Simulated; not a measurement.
The francium ion Fr37+, 50 electrons, occupied as [Kr] 4d(up 5, down 5) 4f4 (the NIST ground configuration).

Method: scalar-relativistic Kohn-Sham, r2SCAN, spin-polarised, spherical densities, finite nucleus; open shells are filled with parallel spins first (spin-orbit coupling, left out, can overturn this in heavy ions); meta-GGA in the generalised Kohn-Sham scheme; Fermi nuclear charge, rms radius 5.6951 fm; computed with a radial shooting solver on a logarithmic mesh with Libxc functionals.

Energy parts (eV):
| part | energy |
|---|---|
| total | -638977.96 |
| kinetic | 738087.20 |
| electron-nucleus | -1530886.82 |
| Hartree | 163885.13 |
| exchange-correlation | -10063.48 |

Orbitals (lengths in bohr, moments of r in powers of bohr; <r^-3> diverges for s and p1/2):
[
 {"orbital": "1s up", "occ.": "1", "eigenvalue (eV)": "-102875.8", "<r>": "0.01480", "<r^-3>": "-"},
 {"orbital": "1s down", "occ.": "1", "eigenvalue (eV)": "-102875.8", "<r>": "0.01480", "<r^-3>": "-"},
 {"orbital": "2s up", "occ.": "1", "eigenvalue (eV)": "-20036.11", "<r>": "0.06221", "<r^-3>": "-"},
 {"orbital": "2s down", "occ.": "1", "eigenvalue (eV)": "-20035.99", "<r>": "0.06221", "<r^-3>": "-"},
 {"orbital": "2p up", "occ.": "3", "eigenvalue (eV)": "-17163.35", "<r>": "0.05719", "<r^-3>": "37600"},
 {"orbital": "2p down", "occ.": "3", "eigenvalue (eV)": "-17163.20", "<r>": "0.05719", "<r^-3>": "37610"},
 {"orbital": "3s up", "occ.": "1", "eigenvalue (eV)": "-6033.817", "<r>": "0.1598", "<r^-3>": "-"},
 {"orbital": "3s down", "occ.": "1", "eigenvalue (eV)": "-6025.709", "<r>": "0.1596", "<r^-3>": "-"},
 {"orbital": "3p up", "occ.": "3", "eigenvalue (eV)": "-5219.191", "<r>": "0.1626", "<r^-3>": "9033"},
 {"orbital": "3p down", "occ.": "3", "eigenvalue (eV)": "-5210.781", "<r>": "0.1624", "<r^-3>": "9058"},
 {"orbital": "3d up", "occ.": "5", "eigenvalue (eV)": "-4453.963", "<r>": "0.1476", "<r^-3>": "1048"},
 {"orbital": "3d down", "occ.": "5", "eigenvalue (eV)": "-4447.527", "<r>": "0.1474", "<r^-3>": "1051"},
 {"orbital": "4s up", "occ.": "1", "eigenvalue (eV)": "-2437.873", "<r>": "0.3347", "<r^-3>": "-"},
 {"orbital": "4s down", "occ.": "1", "eigenvalue (eV)": "-2426.994", "<r>": "0.3353", "<r^-3>": "-"},
 {"orbital": "4p up", "occ.": "3", "eigenvalue (eV)": "-2153.003", "<r>": "0.3521", "<r^-3>": "2642"},
 {"orbital": "4p down", "occ.": "3", "eigenvalue (eV)": "-2142.869", "<r>": "0.3528", "<r^-3>": "2623"},
 {"orbital": "4d up", "occ.": "5", "eigenvalue (eV)": "-1853.302", "<r>": "0.3561", "<r^-3>": "292.9"},
 {"orbital": "4d down", "occ.": "5", "eigenvalue (eV)": "-1842.903", "<r>": "0.3570", "<r^-3>": "290.5"},
 {"orbital": "4f up", "occ.": "4", "eigenvalue (eV)": "-1551.266", "<r>": "0.3357", "<r^-3>": "69.95"},
 {"orbital": "4f down", "occ.": "0", "eigenvalue (eV)": "-1538.709", "<r>": "0.3367", "<r^-3>": "69.67"}
]

The highest occupied level is 4f up at -1551.3 eV. The density falls to 0.001 e/bohr^3 at r = 1.03 bohr.

Run time: the run behind this took 0.16 s of wall time on one thread (processor not recorded).
